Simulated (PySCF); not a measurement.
Species: C4H5Cl2F.
Z-matrix (Å and degrees, PBE0-D3(BJ)/def2-SVP geometry), rows numbered from 1:
```
F 
C   1  1.3508
C   2  1.4874  1  118.53
C   2  1.4905  1  117.79  3   -70.19
C   4  1.4922  2  119.75  3   109.53
Cl  5  1.7838  4  110.84  2  -151.15
Cl  5  1.7815  4  110.73  2    85.40
H   2  1.0959  1  112.13  3   145.92
H   3  1.0923  2  117.14  4   106.32
H   3  1.0936  2  118.57  4  -108.44
H   4  1.0942  2  115.72  3  -106.97
H   5  1.0976  4  111.81  2   -33.06
```

Computed with PySCF at B3LYP/def2-SVPD, non-relativistic, on one gas-phase PBE0-D3(BJ)/def2-SVP geometry that isn't relaxed in the solvent. The solvent is an IEF-PCM continuum (cavity from Bondi-type radii × 1.2), and excitations are vertical TDDFT with non-equilibrium linear response and a frozen core. The model holds no explicit solvent molecules, cavitation or dispersion.

| run | E − E(gas) (kcal/mol) | HOMO (eV) | HOMO–LUMO gap (eV) | dipole (D) | lowest singlet (eV) | static polarisability (au) |
| --- | --- | --- | --- | --- | --- | --- |
| gas | 0.00 | -8.35 | 7.76 | 2.06 | 6.65 | 76.3 |
| P | -4.81 | -8.19 | 7.70 | 2.73 | 6.64 | 98.5 |
| Q | -2.17 | -8.27 | 7.74 | 2.34 | 6.64 | 85.5 |

**Question.** The runs were made in cyclohexane and dichloromethane. Which run belongs to which solvent?

**Answer.** P = dichloromethane, Q = cyclohexane. The dielectric constants are 2.017 (cyclohexane), 8.93 (dichloromethane), and the energy falls further as ε rises. The optical constants n² used for the excitations are 2.04, 2.03 in the same order. In this model the ground state sees the solvent through ε alone.

**Question.** How constant is the ratio of the lowering to (ε − 1)/(2ε + 1)?

**Answer.** 
| solvent | (ε − 1)/(2ε + 1) | E − E(gas) (kcal/mol) | ratio (kcal/mol) | polarisation term (kcal/mol) |
| --- | --- | --- | --- | --- |
| cyclohexane | 0.202 | -2.17 | -10.7 | -2.30 |
| dichloromethane | 0.420 | -4.81 | -11.4 | -5.54 |

The ratio changes by +6.7 % in size from cyclohexane to dichloromethane. The polarisation term is half the interaction of the solute with the induced surface charges.

Rough CPU time on one thread of a shared machine: about 60 s. This is the whole response run at B3LYP/def2-SVPD in dichloromethane, SCF included.

Time and hardware: 3 timed runs behind this (TDDFT B3LYP/def2-SVPD; inputs of 12 atoms) took 55 to 72 s of wall time each, on one thread (processor not recorded).
